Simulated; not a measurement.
Species: Po IV. Configuration: [Xe] 4f14 5d10 6p3 (not the ground configuration). Calculated with a radial shooting solver on a logarithmic mesh with Libxc functionals: scalar-relativistic Kohn-Sham, SOGGA, spin-polarised, spherical densities, finite nucleus; open shells are filled with parallel spins first (spin-orbit coupling, left out, can overturn this in heavy ions); Fermi nuclear charge, rms radius 5.5628 fm.

Unscreened Slater integrals over Kohn-Sham orbitals (cm^-1). They are taken over the spin-up orbitals. Empty in this configuration: 6s.

\begin{tabular}{lr}
integral & value \\ \hline
F0(6p,6p) & 85642 \\
F2(6p,6p) & 47450 \\
F0(6p,5d) & 103630 \\
F2(6p,5d) & 35169 \\
G1(6p,5d) & 12985 \\
G3(6p,5d) & 11530 \\
F0(6p,5p) & 106680 \\
F2(6p,5p) & 28052 \\
G0(6p,5p) & 4971.2 \\
G2(6p,5p) & 6797.2 \\
F0(6p,5s) & 108080 \\
G1(6p,5s) & 7970.6 \\
F0(6p,6s) & 92796 \\
G1(6p,6s) & 59010 \\
F0(5d,5d) & 170350 \\
F2(5d,5d) & 89715 \\
F4(5d,5d) & 60289 \\
F0(5d,5p) & 188210 \\
F2(5d,5p) & 96281 \\
G1(5d,5p) & 118180 \\
G3(5d,5p) & 73865 \\
F0(5d,5s) & 196060 \\
G2(5d,5s) & 80226 \\
F0(5d,6s) & 121090 \\
G2(5d,6s) & 24729 \\
F0(5p,5p) & 214460 \\
F2(5p,5p) & 115800 \\
F0(5p,5s) & 227260 \\
G1(5p,5s) & 151530 \\
F0(5p,6s) & 125870 \\
G1(5p,6s) & 10441 \\
F0(5s,5s) & 243550 \\
F0(5s,6s) & 127930 \\
G0(5s,6s) & 6068.0 \\
F0(6s,6s) & 103280 \\
\end{tabular}

Derived for the open shells (J is the average intra-shell exchange parameter used in DFT+U). 6p: J = F2/5 = 9490 cm^-1.

The calculation behind this took 0.33 s of wall time on one thread (processor not recorded).
